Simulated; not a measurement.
Program: an electronic-structure code.

Input file:

```yaml
crystal:
  lattice:
    - [6.46, 0.0, 0.0]
    - [3.23, 5.594524, 0.0]
    - [0.0, 0.0, 18.14539]
  atoms:
    - { symbol: Zr, position: [0.0, 0.0, 0.0551104] }
    - { symbol: Zr, position: [0.5, 0.0, 0.0551104] }
    - { symbol: Zr, position: [0.0, 0.5, 0.0551104] }
    - { symbol: Zr, position: [0.5, 0.5, 0.0551104] }
    - { symbol: Zr, position: [-0.17046344, 0.32959361, 0.1903599] }
    - { symbol: Zr, position: [0.34121949, 0.32936033, 0.19060188] }
    - { symbol: Zr, position: [-0.17045888, 0.84087658, 0.19036896] }
    - { symbol: Zr, position: [0.33345718, 0.83323463, 0.19313479] }
    - { symbol: Zr, position: [0.01140078, -0.00566781, 0.33522893] }
    - { symbol: Zr, position: [0.49571069, -0.00589222, 0.33546875] }
    - { symbol: Zr, position: [0.00075736, 0.49961547, 0.3240265] }
    - { symbol: Zr, position: [0.49567677, 0.51020132, 0.3354375] }
    - { symbol: F, position: [-0.33246244, 0.16624943, 0.40143902] }
    - { symbol: H, position: [0.33388949, -0.16700072, 0.39586666] }
basis:
  ecutwfc: 420.0
kpoints:
  mp_grid: { grid: [3, 3, 1] }
hamiltonian:
  xc: pbe
scf:
  occupations: { method: fermi_dirac, width: 0.05 }
  lower_state_search: "off"
  max_iter: 51
neb:
  images: 3
  f_tol: 0.05
  max_iterations: 8
  order_check: false
  max_displacement: 0.5
  optimiser: fire
  constraints: [{ sites: [0, 1, 2, 3] }]
  final_atoms:
    - { symbol: H, position: [0.33388949, 0.33299929, 0.39586666] }
    - { symbol: F, position: [-0.33246244, 0.66624944, 0.40143902] }
    - { symbol: Zr, position: [0.49571069, 0.49410779, 0.33546875] }
    - { symbol: Zr, position: [0.01140078, 0.4943322, 0.33522893] }
    - { symbol: Zr, position: [0.49567677, 0.01020133, 0.3354375] }
    - { symbol: Zr, position: [0.00075736, -0.00038452, 0.3240265] }
    - { symbol: Zr, position: [0.34121949, 0.82936034, 0.19060188] }
    - { symbol: Zr, position: [-0.17046344, 0.82959362, 0.1903599] }
    - { symbol: Zr, position: [0.33345718, 0.33323464, 0.19313479] }
    - { symbol: Zr, position: [-0.17045888, 0.34087659, 0.19036896] }
    - { symbol: Zr, position: [0.5, 0.5, 0.0551104] }
    - { symbol: Zr, position: [0.0, 0.5, 0.0551104] }
    - { symbol: Zr, position: [0.5, 0.0, 0.0551104] }
    - { symbol: Zr, position: [0.0, 0.0, 0.0551104] }
```

Launched with:

```bash
$ dft run input.yaml --threads 4 --pin off --max-ram 10240MiB --backend cpu --events-out ev --progress --plain --runs-dir out
```

Problem. Does this input run?

Solution. The input was rejected before any iteration.

```
Error: 10 input errors — fix all and re-run
  1. invalid value for `neb.final_atoms`: atom 0 is H but atom 0 of crystal.atoms is Zr — the final endpoint must list the same atoms in the same order
  2. invalid value for `neb.final_atoms`: atom 1 is F but atom 1 of crystal.atoms is Zr — the final endpoint must list the same atoms in the same order
  3. invalid value for `neb.final_atoms`: atom 2 component x is constrained but differs between the endpoints (Δ = 3.183e0 Å) — what is held must be identical in both
  4. invalid value for `neb.final_atoms`: atom 2 component y is constrained but differs between the endpoints (Δ = -3.296e-2 Å) — what is held must be identical in both
  5. invalid value for `neb.final_atoms`: atom 2 component z is constrained but differs between the endpoints (Δ = 5.087e0 Å) — what is held must be identical in both
  6. invalid value for `neb.final_atoms`: atom 3 component x is constrained but differs between the endpoints (Δ = -3.175e0 Å) — what is held must be identical in both
  7. invalid value for `neb.final_atoms`: atom 3 component y is constrained but differs between the endpoints (Δ = -3.171e-2 Å) — what is held must be identical in both
  8. invalid value for `neb.final_atoms`: atom 3 component z is constrained but differs between the endpoints (Δ = 5.083e0 Å) — what is held must be identical in both
  9. invalid value for `neb.final_atoms`: atom 12 is Zr but atom 12 of crystal.atoms is F — the final endpoint must list the same atoms in the same order
 10. invalid value for `neb.final_atoms`: atom 13 is Zr but atom 13 of crystal.atoms is H — the final endpoint must list the same atoms in the same order
```

Run time: the PBE path search behind this (14 atoms in its input) lasted 0.03 s of wall time on 4 threads of Intel Xeon Platinum 8488C (Sapphire Rapids). The host was shared, so the time is rough. The program was a development build.
